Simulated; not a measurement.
Basis sets compared for `CCCCCCCCCCCC`. Total charge 0; singlet. Geometry PBE-D4/def2-SVP. The program on 4 threads of Arm Neoverse V1 on a shared host; times are rough, and most runs start from earlier orbitals.

```xyz
38

C    -3.0127    2.4834   -3.2748
C    -1.7017    3.2597   -3.4157
C    -1.1806    3.8721   -2.1054
C    -0.9023    2.8765   -0.9690
C     0.1500    1.8119   -1.3022
C     0.5587    0.9209   -0.1209
C    -0.5605    0.0208    0.4176
C    -0.1520   -0.8727    1.5970
C     0.8896   -1.9474    1.2672
C     1.2188   -2.8649    2.4477
C     2.2601   -3.9418    2.1276
C     2.5773   -4.8571    3.3106
H    -3.3803    2.1270   -4.2584
H    -2.9001    1.5909   -2.6251
H    -3.8107    3.1151   -2.8299
H    -1.8382    4.0793   -4.1542
H    -0.9240    2.5966   -3.8548
H    -1.9156    4.6266   -1.7457
H    -0.2480    4.4390   -2.3234
H    -1.8528    2.3870   -0.6639
H    -0.5643    3.4455   -0.0742
H    -0.2170    1.1644   -2.1300
H     1.0564    2.3204   -1.7007
H     0.9399    1.5609    0.7082
H     1.4194    0.2916   -0.4341
H    -0.9438   -0.6179   -0.4116
H    -1.4199    0.6506    0.7328
H    -1.0602   -1.3715    2.0023
H     0.2314   -0.2337    2.4254
H     1.8291   -1.4714    0.9084
H     0.5221   -2.5627    0.4140
H     0.2838   -3.3530    2.8071
H     1.5783   -2.2489    3.3037
H     3.1940   -3.4509    1.7726
H     1.9003   -4.5513    1.2683
H     3.3332   -5.6246    3.0477
H     1.6693   -5.3902    3.6631
H     2.9732   -4.2801    4.1727
```

B3LYP takes the VWN-RPA correlation.

Binding counts from free atoms (C triplet, H doublet) in the same basis, without a counterpoise term.

```
           level  functions  energy (Eh)  HOMO (eV)  LUMO (eV)  binding per atom (eV)  wall time
 PBE-D4/def2-SVP        298    -471.9545      -6.97       0.81                   4.28        6 s
  B3LYP-D4/6-31G        160    -472.8940      -8.01       2.18                   4.13      4.9 s
PBE0-D4/def2-SVP        298    -472.0601      -8.34       1.67                   4.24       12 s
```

Q: Estimate the rows for PBE-D4/def2-TZVP, B3LYP-D4/def2-TZVP, PBE0-D4/def2-TZVP (with forces).

A: 
| level | functions | energy (Eh) | HOMO (eV) | LUMO (eV) | binding per atom (eV) | wall time |
| --- | --- | --- | --- | --- | --- | --- |
| PBE-D4/def2-TZVP | 528 | -472.4565 | -7.01 | 0.31 | 4.24 | 13 s |
| B3LYP-D4/def2-TZVP | 528 | -473.1832 | -8.18 | 0.79 | 4.16 | 28 s |
| PBE0-D4/def2-TZVP (with forces) | 528 | -472.5486 | -8.34 | 1.11 | 4.19 | 47 s |
